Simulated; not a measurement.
Species: neutral darmstadtium. Configuration: [Rn] 5f14 6d8 7s1 7p1 (a chosen configuration; the ground configuration is not known). All-electron calculation, Dirac Kohn-Sham, LDA (Slater exchange, Perdew-Wang correlation), spin-unpolarised, spherical densities, finite nucleus; open shells fill j = l - 1/2 first; Fermi nuclear charge, rms radius 6.05 fm (estimated from 0.836 A^(1/3) + 0.57 fm). Program: a radial shooting solver on a logarithmic mesh with Libxc functionals.

Normalised radial functions P(r) = r R(r) (large component), r in bohr:

r,7s1/2,7p1/2,7p3/2
0.001473,0.0552,0.0139,0.0012
0.002419,0.0631,0.0204,0.0028
0.004005,0.0626,0.0304,0.0064
0.006577,0.0439,0.0444,0.0137
0.01089,-0.0029,0.0603,0.0266
0.01788,-0.0662,0.0657,0.0421
0.02959,-0.0871,0.0331,0.0439
0.0486,0.0142,-0.0484,0.0030
0.08044,0.1269,-0.0838,-0.0595
0.1321,-0.0512,0.0577,-0.0111
0.2187,-0.1272,0.0834,0.0857
0.3591,0.2296,-0.1641,-0.0674
0.5897,-0.1326,0.0672,-0.0538
0.9761,-0.2438,0.2301,0.1938
1.603,0.5232,-0.2866,-0.0146
2.653,0.6640,-0.6013,-0.3997
4.357,0.2561,-0.4107,-0.4743
7.212,0.0298,-0.1214,-0.2635
11.84,0.0007,-0.0125,-0.0668

7s1/2: eigenvalue -9.537 eV, 6 radial nodes at r = 0.0106, 0.0464, 0.121, 0.261, 0.531, 1.16 bohr, <r> = 2.58 bohr, 90 % of the charge inside 3.80 bohr. 7p1/2: eigenvalue -3.422 eV, 5 radial nodes at r = 0.0371, 0.113, 0.258, 0.546, 1.26 bohr, <r> = 3.40 bohr, 90 % of the charge inside 5.19 bohr. 7p3/2 (empty): eigenvalue -1.296 eV, 5 radial nodes at r = 0.0497, 0.138, 0.306, 0.649, 1.57 bohr, <r> = 4.85 bohr, 90 % of the charge inside 7.53 bohr.

The run behind this took 0.24 s of wall time on one thread (processor not recorded).
